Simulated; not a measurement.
Input file:

```yaml
crystal:
  periodic: [false, false, false]
  atoms:
    - { symbol: Ga, position_ang: [-0.1713, -1.0124, 0.3536] }
    - { symbol: H, position_ang: [-1.376, 0.6026, 0.2261] }
    - { symbol: Cl, position_ang: [-1.0567, -2.623, -0.5945] }
    - { symbol: Cl, position_ang: [0.8331, -0.7567, 2.1473] }
    - { symbol: H, position_ang: [0.962, 0.9429, -0.8216] }
    - { symbol: F, position_ang: [1.0728, -0.1985, -1.1676] }
    - { symbol: H, position_ang: [-0.6528, 1.2473, 0.0659] }
    - { symbol: F, position_ang: [0.3887, 1.7976, -0.2093] }
basis:
  gaussian: { orbitals: def2-SVP }
hamiltonian:
  xc: pbe
relax:
  f_tol: 0.15
  max_steps: 25
  restrain:
    - { distance: [0, 5], at: 3.09, k: 30.0 }
    - { distance: [4, 7], at: 2.18, k: 30.0 }
    - { distance: [6, 1], at: 1.92, k: 30.0 }
    - { distance: [0, 1], at: 1.53, k: 30.0 }
    - { distance: [4, 5], at: 0.88, k: 30.0 }
    - { distance: [6, 7], at: 0.88, k: 30.0 }
output:
  orbitals: {}
```

Run as:

```bash
$ dft run input.yaml --threads 2 --pin off --max-ram 3072MiB --backend cpu --events-out ev --progress --plain --runs-dir out
```

Hardware: 2 threads of Intel(R) Xeon(R) Platinum 8375C CPU @ 2.90GHz (Ice Lake), on a shared host.

Question: Roughly how long does this run take, and how much memory?

Answer: 17 s, with a peak of 0.18 GiB, for 8 ionic steps.
